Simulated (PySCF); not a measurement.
## A survey of ¹⁹F NMR shifts

Theory: geometry from GFN2-xTB, NMR shieldings at PBE0/pcSseg-1/GIAO, in PySCF (one computed conformer, non-relativistic, in vacuum, rapidly exchanging positions averaged).

Shieldings were converted by a linear fit to measured shifts: ¹⁹F: δ = 146.13 − 0.903σ +14.6 on sp3 carbon (rms 6.0 ppm, 223 shifts, 7.0 ppm with the 5 outliers that the fit left out vs CFCl3, solution or neat liquid). Occasional misses reach two or three times the rms, and more in compound classes unlike the fitted ones.

Q: Give the ¹⁹F shifts of `C[C@@H](C(F)=C(F)F)/C(F)=C\F`, `CC#C[C@@H](F)C#N`.

A: 
```json
{"compound": "[CH3:1][C@@H:2]([C:3]([F:4])=[C:5]([F:6])[F:7])/[C:8]([F:9])=[CH:10]\\[F:11]", "environment": "F7: vinylic fluorine", "δ (ppm)": "-100.9"}
{"compound": "[CH3:1][C@@H:2]([C:3]([F:4])=[C:5]([F:6])[F:7])/[C:8]([F:9])=[CH:10]\\[F:11]", "environment": "F6: vinylic fluorine", "δ (ppm)": "-117.7"}
{"compound": "[CH3:1][C@@H:2]([C:3]([F:4])=[C:5]([F:6])[F:7])/[C:8]([F:9])=[CH:10]\\[F:11]", "environment": "F9: vinylic fluorine", "δ (ppm)": "-156.6"}
{"compound": "[CH3:1][C@@H:2]([C:3]([F:4])=[C:5]([F:6])[F:7])/[C:8]([F:9])=[CH:10]\\[F:11]", "environment": "F4: vinylic fluorine", "δ (ppm)": "-175.8"}
{"compound": "[CH3:1][C@@H:2]([C:3]([F:4])=[C:5]([F:6])[F:7])/[C:8]([F:9])=[CH:10]\\[F:11]", "environment": "F11: vinylic fluorine", "δ (ppm)": "-179.2"}
{"compound": "CC#C[C@@H](F)C#N", "environment": "fluorine on an sp3 carbon", "δ (ppm)": "-176.4"}
```

Q: Order these by ¹⁹F shift, lowest first.
A. N#C[C@H]1CC=C1F
B. Nc1ccc(F)cc1
C. CC(=O)/C=C(\Cl)OCF
D. CNNc1cccc(F)c1
E. CC(C)/C=C(/Cl)C(=O)F
F. CC1(C)C[C@]1(F)C(=O)Cl

A: F (-181.7 ppm, fluorine on an sp3 carbon), C (-146.9 ppm, fluorine on an sp3 carbon), B (-129.9 ppm, aryl fluorine), D (-114.7 ppm, aryl fluorine), A (-84.0 ppm, vinylic fluorine), E (38.6 ppm, fluorine bonded to C).

Run times: 8 timed runs behind this (PBE0/pcSseg-1 NMR shielding; inputs of 11 to 19 atoms) needed 15 to 85 s of wall time each (median 38 s), on one thread of AMD EPYC 7571 or Arm Neoverse V1 (where recorded). Some hosts were shared with other jobs.
